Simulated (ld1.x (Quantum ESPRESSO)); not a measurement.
Pu (Z = 94): one change to a TM semilocal potential, before and after

* Element: Pu (Z = 94)
* Generator: ld1.x (Quantum ESPRESSO) 7.5
* Type: norm-conserving Troullier–Martins (semilocal form)
* Functional: LDA (PZ)
* Relativity: scalar-relativistic
* Frozen core: [Rn]
* Valence charge: 8
* Reference configuration: 5f5 6d1 7s2 7p0
* Partial waves: 7p (bound, empty): rc 3.95 bohr; 6d (bound): rc 2.50 bohr; 5f (bound): rc 1.75 bohr; 7s (bound): rc 2.80 bohr
* Local potential: the s channel
* Core correction: a·sin(br)/r model core inside 1.10 bohr

Change: core correction a·sin(br)/r model core inside 1.94 bohr.

Cutoffs: the cutoffs (Ry, on a coarse ladder) from which the occupation-weighted sum of valence levels, in a spherical-Bessel basis at the reference potential, stays within 10 and 1 mRy of its value at 400 Ry; they do not see the model core or the augmentation charge, which bear on the density cutoff. Errors are all-electron minus pseudo energies relative to the spin-unpolarised reference configuration.

Problem. How do hardness, ghosts and transferability respond?

Solution. The potential gets neither clearly harder nor softer (100 Ry and 110 Ry → 100 Ry and 110 Ry); of the 9 tests that both files solve, the error grows in 2 and shrinks in 0 by more than 15 % and 0.3 meV (median size 345.3 → 351.6 meV); neither file shows a bound ghost. A semilocal file is local in each channel, so a ghost entry of none says nothing of the separable form that plane-wave codes build from it. A wider model core is smoother and lowers the density cutoff, which this test does not measure.

```csv
quantity,base,changed
"cutoff, loose",100 Ry,100 Ry
"cutoff, tight",110 Ry,110 Ry
bound ghosts,none,none
"error for 5f6 6d0 7s2 7p0, meV [ΔE -1.80 eV]",-317,-298
"error for 5f6 6d0 7s1 7p0, meV [ΔE 4.78 eV]",-375,-352
"error for 5f6 6d0 7s0 7p0, meV [ΔE 16.76 eV]",-458,-428
"error for 5f6 6d0 7s1.5 7p0, meV [ΔE 0.84 eV]",-345,-324
"error for 5f5 6d1 7s1 7p0, meV [ΔE 7.16 eV]",-8.7,-8.6
"error for 5f6 6d0 7s0 7p2, meV [ΔE 4.73 eV]",-309,-284
"error for 5f4 6d0 7s0 7p0, meV [ΔE 74.56 eV]",-1737,-1688
"error for 5f5 6d1 7s2 7p0 (spin-polarised), meV [ΔE -3.47 eV]",+631,+2906
"error for 5f6 6d0 7s2 7p0 (spin-polarised), meV [ΔE -5.85 eV]",+280,+2908
s: phases at 4.32 bohr within 0.05 rad from the reference energy up to (Ry; the scan ends near 5),0.7,0.7
p: phases at 4.32 bohr within 0.05 rad from the reference energy up to (Ry; the scan ends near 5),1.0,1.0
d: phases at 4.32 bohr within 0.05 rad from the reference energy up to (Ry; the scan ends near 5),3.6,3.6
f: phases at 4.32 bohr within 0.05 rad from the reference energy up to (Ry; the scan ends near 5),2.7,2.7
```

Time and hardware: two timed runs behind this took 3.8 s of wall time each, on one thread (processor not recorded).
